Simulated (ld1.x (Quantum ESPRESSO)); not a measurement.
**What one change does to a pseudopotential (Th (Z = 90), TM)**

thorium, norm-conserving Troullier–Martins (Kleinman–Bylander form), made with ld1.x (Quantum ESPRESSO) 7.5 (LDA (PZ), fully relativistic). Core [Xe] 4f14 5d10 6s2, reference 5f0 6p6 6d2 7s0.5 7p0 (charge +1.5). Waves: 6p (bound): rc 2.75 bohr; 6d (bound): rc 3.80 bohr; 5f (bound, empty): rc 1.15 bohr; 7s (bound): rc 3.15 bohr. Local part: the s channel. Core correction: none.

Open shells are filled in proportion to 2j + 1 (rel_dist='average').

Change: wave 6d (bound): rc 3.80 bohr becomes 6d (bound): rc 5.20 bohr.

Cutoffs: the cutoffs (Ry, on a coarse ladder) from which the occupation-weighted sum of valence levels, in a spherical-Bessel basis at the reference potential, stays within 10 and 1 mRy of its value at 400 Ry; they do not see the model core or the augmentation charge, which bear on the density cutoff. Errors are all-electron minus pseudo energies relative to the spin-unpolarised reference configuration.

Problem. What does the change do?

Solution. Of the 7 tests that both files solve, the error grows in 5 and shrinks in 2 by more than 15 % and 0.3 meV (median size 4.9 → 6.4 meV); neither file shows a bound ghost at the reference potential, the only one tested.

| quantity | base | changed |
| --- | --- | --- |
| bound ghosts | none | none |
| error for 5f0 6p6 6d2 7s2 7p0, meV [ΔE -12.63 eV] | +2.9 | -6.6 |
| error for 5f0 6p6 6d2 7s1 7p0, meV [ΔE -5.54 eV] | +0.4 | -1.2 |
| error for 5f0 6p6 6d2 7s0 7p0, meV [ΔE 6.93 eV] | -0.3 | -2.7 |
| error for 5f0 6p6 6d0 7s0 7p0, meV [ΔE 53.19 eV] | -7.3 | +312 |
| error for 5f0 6p6 6d1 7s2 7p0, meV [ΔE -6.29 eV] | -25 | -6.4 |
| error for 5f0 6p6 6d2.5 7s1.5 7p0, meV [ΔE -11.92 eV] | +4.9 | +2.2 |
| error for 5f1 6p6 6d2 7s0 7p0, meV [ΔE -4.26 eV] | -200 | -247 |

Base: These tests converged, but a pseudo level misses the all-electron one widely, so the file describes the atom poorly there or has found another state: 5f0 6p6 6d0 7s0 7p0: empty 7p by 2.6 eV. Changed file: These tests converged, but a pseudo level misses the all-electron one widely, so the file describes the atom poorly there or has found another state: 5f0 6p6 6d0 7s0 7p0: empty 7p by 2.6 eV (a node warning on the way).

Cost: two timed runs behind this took 3.1 s of wall time each, on one thread (processor not recorded).
